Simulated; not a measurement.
Results of a calculation; reference values are marked as such.
Np11+, 82 electrons, occupied as [Hg] 6p2.

Level of theory: scalar-relativistic Kohn-Sham, Slater X-alpha with alpha = 0.667, spin-polarised, spherical densities, finite nucleus; open shells are filled with parallel spins first (spin-orbit coupling, left out, can overturn this in heavy ions); Fermi nuclear charge, rms radius 5.7436 fm (a radial shooting solver on a logarithmic mesh with Libxc functionals).

Energy parts (hartree):
total: -28695.6958
kinetic: 33857.2183
electron-nucleus: -72243.5354
Hartree: 10141.9478
exchange: -451.3266

Orbitals (lengths in bohr, moments of r in powers of bohr; <r^-3> diverges for s and p1/2):
[
 {"orbital": "1s up", "occ.": "1", "eigenvalue (hartree)": "-4377.084", "<1/r>": "124.9", "<r^-3>": "-"},
 {"orbital": "1s down", "occ.": "1", "eigenvalue (hartree)": "-4377.078", "<1/r>": "124.9", "<r^-3>": "-"},
 {"orbital": "2s up", "occ.": "1", "eigenvalue (hartree)": "-827.0647", "<1/r>": "29.45", "<r^-3>": "-"},
 {"orbital": "2s down", "occ.": "1", "eigenvalue (hartree)": "-827.0617", "<1/r>": "29.45", "<r^-3>": "-"},
 {"orbital": "2p up", "occ.": "3", "eigenvalue (hartree)": "-686.4219", "<1/r>": "24.48", "<r^-3>": "49690"},
 {"orbital": "2p down", "occ.": "3", "eigenvalue (hartree)": "-686.4177", "<1/r>": "24.48", "<r^-3>": "49690"},
 {"orbital": "3s up", "occ.": "1", "eigenvalue (hartree)": "-214.3008", "<1/r>": "10.85", "<r^-3>": "-"},
 {"orbital": "3s down", "occ.": "1", "eigenvalue (hartree)": "-214.2973", "<1/r>": "10.85", "<r^-3>": "-"},
 {"orbital": "3p up", "occ.": "3", "eigenvalue (hartree)": "-175.3428", "<1/r>": "9.454", "<r^-3>": "12100"},
 {"orbital": "3p down", "occ.": "3", "eigenvalue (hartree)": "-175.3390", "<1/r>": "9.454", "<r^-3>": "12100"},
 {"orbital": "3d up", "occ.": "5", "eigenvalue (hartree)": "-141.9233", "<1/r>": "8.763", "<r^-3>": "1333"},
 {"orbital": "3d down", "occ.": "5", "eigenvalue (hartree)": "-141.9198", "<1/r>": "8.763", "<r^-3>": "1333"},
 {"orbital": "4s up", "occ.": "1", "eigenvalue (hartree)": "-59.57848", "<1/r>": "4.744", "<r^-3>": "-"},
 {"orbital": "4s down", "occ.": "1", "eigenvalue (hartree)": "-59.57309", "<1/r>": "4.744", "<r^-3>": "-"},
 {"orbital": "4p up", "occ.": "3", "eigenvalue (hartree)": "-46.83952", "<1/r>": "4.164", "<r^-3>": "3206"},
 {"orbital": "4p down", "occ.": "3", "eigenvalue (hartree)": "-46.83369", "<1/r>": "4.164", "<r^-3>": "3206"},
 {"orbital": "4d up", "occ.": "5", "eigenvalue (hartree)": "-34.17020", "<1/r>": "3.763", "<r^-3>": "322.7"},
 {"orbital": "4d down", "occ.": "5", "eigenvalue (hartree)": "-34.16395", "<1/r>": "3.763", "<r^-3>": "322.8"},
 {"orbital": "4f up", "occ.": "7", "eigenvalue (hartree)": "-20.81400", "<1/r>": "3.424", "<r^-3>": "72.57"},
 {"orbital": "4f down", "occ.": "7", "eigenvalue (hartree)": "-20.80766", "<1/r>": "3.424", "<r^-3>": "72.59"},
 {"orbital": "5s up", "occ.": "1", "eigenvalue (hartree)": "-18.06009", "<1/r>": "2.165", "<r^-3>": "-"},
 {"orbital": "5s down", "occ.": "1", "eigenvalue (hartree)": "-18.04626", "<1/r>": "2.165", "<r^-3>": "-"},
 {"orbital": "5p up", "occ.": "3", "eigenvalue (hartree)": "-14.03159", "<1/r>": "1.876", "<r^-3>": "793.0"},
 {"orbital": "5p down", "occ.": "3", "eigenvalue (hartree)": "-14.01517", "<1/r>": "1.877", "<r^-3>": "794.3"},
 {"orbital": "5d up", "occ.": "5", "eigenvalue (hartree)": "-9.79558", "<1/r>": "1.586", "<r^-3>": "67.84"},
 {"orbital": "5d down", "occ.": "5", "eigenvalue (hartree)": "-9.76950", "<1/r>": "1.591", "<r^-3>": "68.30"},
 {"orbital": "6s up", "occ.": "1", "eigenvalue (hartree)": "-7.22323", "<1/r>": "1.038", "<r^-3>": "-"},
 {"orbital": "6s down", "occ.": "1", "eigenvalue (hartree)": "-7.12575", "<1/r>": "1.047", "<r^-3>": "-"},
 {"orbital": "6p up", "occ.": "2", "eigenvalue (hartree)": "-5.95451", "<1/r>": "0.9043", "<r^-3>": "209.8"},
 {"orbital": "6p down", "occ.": "0", "eigenvalue (hartree)": "-5.83996", "<1/r>": "0.9090", "<r^-3>": "212.9"}
]

The highest occupied level is 6p up at -162.03 eV. For comparison, the ionisation energy in NIST's Atomic Spectra Database is 179 eV (theoretical). In exact Kohn-Sham theory the highest level is minus the ionisation energy; the functional's error, spin-orbit coupling or QED terms that a run lacks, the filling of open shells and the uncertainty of a tabulated value can all part the two. Spin moment in Bohr magnetons: 2. The density falls to 0.001 e/bohr^3 at r = 2.66 bohr. The spin density at the nucleus is -52.00 e/bohr^3 (1s -4.72, 2s 1.30, 3s 1.03, 4s -0.20, 5s -2.52, 6s -46.90). Summed over all electrons, <r^2> = 25.58 bohr^2, which gives a Langevin (diamagnetic) susceptibility term of -20.3 x 10^-6 cm^3/mol. The electron density at the nucleus is 7.434e+06 e/bohr^3 (large components only).

Time and hardware: the calculation behind this took 0.37 s on one thread (processor not recorded).
